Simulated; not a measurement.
Ga2(mu-Cl)2(H)4 (Cl2Ga2H4), SMILES [Cl][GaH2].[Cl][GaH2] (of the two monomers; the molecule is their bridged dimer), neutral, multiplicity 1. Atoms are numbered in the order given.

```xyz
8

Ga     0.0000     1.7055    -0.0034
Ga     0.0000    -1.7055    -0.0034
Cl     1.6901     0.0000     0.0056
H      0.0000     2.3221     1.4244
H      0.0000     2.3062    -1.4381
Cl    -1.6901     0.0000     0.0056
H      0.0000    -2.3221     1.4244
H      0.0000    -2.3062    -1.4381
```

Coordinates come from a B3LYP-D3(BJ)/def2-SVP optimisation. The isomer is the one that the SMILES or the coordinates give; other isomers of the formula were not compared.

Two levels are set side by side: PBE-D3(BJ)/def2-SVP and B3LYP-D3(BJ)/def2-SVP. Each level has its own optimised geometry; the coordinates shown are those of the second. Differences are taken from unrounded values.

```tsv
quantity	B3LYP-D3(BJ)	PBE-D3(BJ)	PBE-D3(BJ) minus B3LYP-D3(BJ)
mean bond length (Å)	1.978	1.981	0.002
bond Ga1–Cl3 (Å)	2.401	2.397	-0.004
bond Ga1–Cl6 (Å)	2.401	2.397	-0.004
bond Ga2–Cl3 (Å)	2.401	2.397	-0.004
bond Ga2–Cl6 (Å)	2.401	2.397	-0.004
bond Ga1–H4 (Å)	1.555	1.564	0.009
bond Ga1–H5 (Å)	1.555	1.564	0.009
bond Ga2–H7 (Å)	1.555	1.564	0.009
bond Ga2–H8 (Å)	1.555	1.564	0.009
```

Here PBE gives about what the other level gives.
